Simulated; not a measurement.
Reactions of `[CH3][Y]([NH2])[F]`.

Isolated molecules relaxed with PBE0-D4/def2-TZVP; ΔE leaves out vibrations. CCSD(T)/CBS is the MP2 limit (def2-TZVPP, def2-QZVPP) plus CCSD(T) − MP2 in def2-TZVPP, frozen cores. This one scheme is used for every species. Functionals use def2-TZVPP. B3LYP here is the variant with VWN-RPA as its local correlation; programs differ in this. Elements past krypton have def2 core potentials. For In, Sn, Y outer-core shells are correlated without core-valence functions, which leaves a few kJ/mol of doubt a bond. One conformer a species, not always the lowest.

| reaction | CCSD(T)/CBS(def2) (kJ/mol) |
| --- | --- |
| `[CH3][Y]([NH2])[F]` + `CN(C)BF` → `C[N](C)[Y]([NH2])[F]` + `CBF` | ? |
| `[CH3][Y]([NH2])[F]` + `CC[SiH2]O` → `[CH3][Y]([CH3])[F]` + `NC[SiH2]O` | 164 |
| `[CH3][Y]([NH2])[F]` + `C[O][Sn][OH]` → `[NH2][Y]([OH])[F]` + `C[O][Sn][CH3]` | -95 |
| `[CH3][Y]([NH2])[F]` + `C[O][In]([SH])[O]C` → `C[O][Y]([CH3])[F]` + `C[O][In]([NH2])[SH]` | -70 |
| `[CH3][Y]([NH2])[F]` + `O[SiH2]B(F)F` → `[CH3][Y]([OH])[F]` + `N[SiH2]B(F)F` | -36 |
| `[CH3][Y]([NH2])[F]` + `[CH3][SnH]([NH2])[OH]` → `[CH3][Y]([CH3])[NH2]` + `[NH2][SnH]([OH])[F]` | 180 |
| `[CH3][Y]([NH2])[F]` + `FC[SiH](F)Cl` → `[CH3][Y]([F])[Cl]` + `N[SiH](F)CF` | ? |

(1) Fill in the missing values. (Estimate.)

Largest T1 diagnostic: 0.017, for `C[O][Sn][OH]`.

Results:

(1) The calculation gave: `[CH3][Y]([NH2])[F]` + `CN(C)BF` → `C[N](C)[Y]([NH2])[F]` + `CBF`: +18.0 kJ/mol; `[CH3][Y]([NH2])[F]` + `FC[SiH](F)Cl` → `[CH3][Y]([F])[Cl]` + `N[SiH](F)CF`: -101.8 kJ/mol.

Wall-clock times of runs on species here (7 to 14 atoms): PBE0-D4/def2-TZVPP single point (22 runs), 1.2 to 8.5 s each on 2 to 4 threads, plus one NVIDIA H100 GPU for 2 of the runs; PBE0-D4/def2-TZVP vibrational analysis (19 runs), 45 s to 6.7 min each on 2 to 4 threads, plus one NVIDIA H100 GPU for 2 of the runs. They ran on various AMD EPYC, Arm Neoverse and Intel Xeon processors (where recorded). Some hosts and some GPUs were shared with other jobs. The program was a development build.
